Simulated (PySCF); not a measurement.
**Spinor energies of At³⁹⁺ (astatine, charge +39)**

Start: [Kr] 4d10. Calculated with PySCF 2.14 in an even-tempered Gaussian basis (16 s from 4.6 bohr⁻², ratio 2.8; 14 p from 5.9 bohr⁻², ratio 2.8; 9 d from 5.9 bohr⁻², ratio 2.8; 3 f from 28 bohr⁻², ratio 3): generalised Hartree-Fock with the X2C-1e Hamiltonian and a Gaussian nucleus; one run each with spin-orbit coupling (SO) switched off, then screened by Boettger's factors.

| spinor shell | electrons | ε, spin-free (eV) | ε, screened SO (eV) | weight of nominal j (screened SO) | rms radius, screened SO (bohr) |
| --- | --- | --- | --- | --- | --- |
| 1s1/2 | 2 | -97925.3 | -97878.1 | 1.000 | 0.0172 |
| 2s1/2 | 2 | -19266.6 | -19252.0 | 1.000 | 0.0695 |
| 2p1/2 | 2 | -16659.3 | -18551.3 | 1.000 | 0.0586 |
| 2p3/2 | 4 | -16659.3 | -15948.2 | 1.000 | 0.0673 |
| 3s1/2 | 2 | -6004.9 | -6000.4 | 1.000 | 0.176 |
| 3p1/2 | 2 | -5252.1 | -5687.3 | 1.000 | 0.168 |
| 3p3/2 | 4 | -5252.1 | -5084.7 | 1.000 | 0.185 |
| 3d3/2 | 4 | -4510.1 | -4584.4 | 1.000 | 0.161 |
| 3d5/2 | 6 | -4510.1 | -4457.9 | 1.000 | 0.165 |
| 4s1/2 | 2 | -2535.6 | -2534.2 | 1.000 | 0.365 |
| 4p1/2 | 2 | -2259.6 | -2392.2 | 1.000 | 0.365 |
| 4p3/2 | 4 | -2259.6 | -2207.6 | 1.000 | 0.397 |
| 4d3/2 | 4 | -1963.3 | -1985.2 | 1.000 | 0.384 |
| 4d5/2 | 6 | -1963.3 | -1948.1 | 1.000 | 0.392 |

| quantity | spin-free | screened SO |
| --- | --- | --- |
| E (hartree) | -21954.19977 | -22002.75577 |
| M_J | 0 | 0 |
| ⟨J²⟩ | 0.000 | 0.000 |
| ⟨L²⟩ | 0.000 | 0.158 |
| ⟨S²⟩ | 0.000 | 0.158 |

Breit and QED terms are absent; they matter most for the inner s and p1/2 levels.

Densities and radii are taken from the X2C orbitals without a picture-change correction, which distorts them close to the nucleus.

Without spin-orbit coupling the j labels of p, d and f shells carry no meaning; the spin-free column gives the mean over the occupied spinors of each nl shell.
